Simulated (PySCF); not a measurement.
Isomers C2H10BN:

A. SMILES CC[BH2-][NH3+]
B. SMILES C[BH-](C)[NH3+]
C. SMILES [BH3-][NH+](C)C

Spectrum 1. 1H NMR (500 MHz, computed): δ 2.52 (br, 1H), 2.23 (br s, 3H), -0.21 (s, 6H). 13C{1H} NMR (computed): δ 8.5 (CH3).

Spectrum 2. 1H NMR (500 MHz, computed): δ 2.47 (br s, 3H), 2.29 (br, 2H), 0.85 (t, J = 8.7 Hz, 3H), 0.47 (q, J = 8.7 Hz, 2H). 13C{1H} NMR (computed): δ 14.3 (CH3), 13.5 (CH2).

Spectrum 3. 1H NMR (500 MHz, computed): δ 2.42 (br s, 1H), 2.40 (s, 6H), 2.05 (br, 3H). 13C{1H} NMR (computed): δ 44.9 (CH3).

[PySCF 2.14.0 with density-fitted response routines: σ from GIAO-PBE0/pcSseg-1; structure optimised with PBE0-D3(BJ)/def2-SVP; B3LYP/pcJ-1 coupling constants (spin–dipole term left out of most H,H and C,H couplings); non-relativistic Hamiltonian; rapidly exchanging positions averaged; a single conformation; no solvent model]

Shifts are taken against calculated references (same method and geometry level): 1H (σ = 31.27 ppm), 13C (σ = 184.41 ppm) against TMS. Multiplet labels drop J under 1 Hz and among equivalent protons, and merge close values. Unscaled 3J(H,H) run several per cent high. Couplings to H on boron are left out. Carbons bonded to boron are broad in practice. Shifts are as computed. Against solution values, carbons near 30 ppm lie about +2 ppm off and those near 130 ppm about +5 ppm. Of 1211 compounds with measured shifts, 218 miss one by over three times the rms of a fit or turn the order of signals round; such compounds aren't used in these exercises. Across acyclic CH2–CH2 and CH–CH2 bonds, 3J(H,H) assumes equally populated rotamers. OH and NH positions are gas-phase values without hydrogen bonding to other molecules.

Match each spectrum to its structure.

Results:

1–B, 2–A, 3–C.

- Spectrum 1 (B): a single 13C signal, at 8.5 ppm (methyl carbon bonded to B); δH 2.23 is the hydrogen on a donor nitrogen of a Lewis adduct; δH 2.52 is the hydrogen on a boron bonded to 2 C, N.
- Spectrum 2 (A): 2 13C signals; δC 14.3 is a methyl carbon; δH 2.47 is the hydrogen on a donor nitrogen of a Lewis adduct.
- Spectrum 3 (C): a single 13C signal, at 44.9 ppm (methyl carbon bonded to N); δH 2.42 is the hydrogen on a donor nitrogen of a Lewis adduct; δH 2.40 is the hydrogen on a methyl carbon bonded to N.

Wall times with 14 atoms in the input: PBE0/pcSseg-1 NMR shielding (3 runs), 5.5 to 8.8 s each; B3LYP/pcJ-1 indirect spin-spin coupling (3 runs), 13 to 24 s each. They ran on one thread (processor not recorded). The times give a sense of scale, and aren't a controlled comparison.
